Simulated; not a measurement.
`[CH3][SnH2][SiH2]O` + `NBF` → `[CH3][SnH2][B](N)F` + `O[SiH3]`  (formal exchange of groups at the Sn–Si bond)

Computed with an electronic-structure code on PBE0-D4/def2-TZVP structures; ΔE is electronic, products minus reactants. CBS: MP2 limit from def2 TZ/QZ plus the TZ coupled-cluster correction, frozen cores. This one scheme is used for every species. DFT in def2-TZVPP. Elements past krypton have def2 core potentials. For Sn outer-core shells are correlated without core-valence functions, which leaves a few kJ/mol of doubt a bond. One conformer a species, not always the lowest.

Problem. Is it downhill or uphill in electronic energy at CCSD(T)/CBS, and by how much? (An estimate is asked.)

Solution. The calculation gave: Uphill: ΔE = +7.0 kcal/mol.

Problem. What do these levels give: PBE0-D4, B2PLYP, PBE0, HF/def2-TZVPP, CCSD(T)/def2-TZVPP, CCSD/CBS(def2)? (Estimate.)

Solution. The program gave: PBE0-D4 8.3, B2PLYP 7.2, PBE0 8.1, HF/def2-TZVPP 7.3, CCSD(T)/def2-TZVPP 6.3, CCSD/CBS(def2) 7.1 kcal/mol.

Largest T1 diagnostic among the species: 0.013.

In def2-TZVPP, CCSD(T) changes the Hartree–Fock value by −1.0 kcal/mol (the triples alone add −0.1 kcal/mol) and MP2 changes it by −0.9 kcal/mol.

Wall-clock times of runs on species here (6 to 12 atoms): PBE0-D4/def2-TZVPP single point (4 runs), 0.45 to 8.5 s each; CCSD(T)/def2-TZVPP single point (4 runs), 3.1 s to 14 min each. They ran on 2 to 4 threads of AMD EPYC 7571 or Arm Neoverse V1 (where recorded). Some hosts were shared, so the times are rough. The program was a development build.
